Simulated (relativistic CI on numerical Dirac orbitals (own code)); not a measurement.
# Lv³⁵⁺: q coefficients and field-shift factors

These numbers are calculated, not measured: Dirac-Coulomb-Breit CI, orbitals from a KLI potential per configuration, derivatives by finite differences, unscaled Slater integrals, QED left out (own radial code, finite nucleus).

Configurations in the expansion (outside the closed core [Xe] 4f14): 5d10 5f 6s2, 5d10 5f3, 5d10 5f2 6s, 5d10 5f 6s 6p, 5d10 5f2 6p, 5d10 5f 6p2, 5d9 5f2 6s2, 5d10 6s2 6p. Levels of other configurations are missing.

With x = (α/α₀)² − 1 an excitation energy changes as ω = ω₀ + qx; K = 2q/ω₀ is the relative enhancement. Terms are leading LS components, so labels can repeat. The field-shift factor is F = δν/δ⟨r²⟩ for the transition from the lowest level.

Lowest level 5d10 5f3 4I°_9/2.

```csv
Level,ω₀ (cm⁻¹),q (cm⁻¹),K,F (GHz/fm²)
5d10 5f3 2D°_3/2,32673.0,-3632,-0.222,12.9
5d10 5f3 4G°_5/2,53985.9,-2070,-0.0767,37.1
5d10 5f3 4I°_11/2,81575.0,75840,1.86,69
5d10 5f3 2G°_9/2,99210.8,72660,1.46,71.8
5d10 5f3 4F°_5/2,110968.2,74190,1.34,75.3
5d10 5f3 2K°_13/2,111241.3,77870,1.4,78.1
5d10 5f3 4S°_3/2,111477.4,71880,1.29,81.4
5d10 5f3 2G°_7/2,113323.1,73920,1.3,75.5
5d10 5f3 4G°_7/2,127649.2,76620,1.2,84.7
5d10 5f3 2L°_15/2,127852.2,77570,1.21,76.8
5d10 5f3 4D°_5/2,137577.1,70350,1.02,82.5
5d10 5f3 4D°_1/2,137931.3,73920,1.07,77.3
5d10 5f3 4D°_3/2,138225.1,71500,1.03,80.7
```

At this charge transitions that keep the count of f electrons are usually good to a few per cent. Terms inside the open d or f shell come out 10 to 20 % too wide with unscaled integrals. Levels that differ in their count of f electrons can be misplaced by several ten thousand cm⁻¹, since the correlation energy of f electrons is missing or only estimated; rates across such gaps can be off by orders of magnitude.
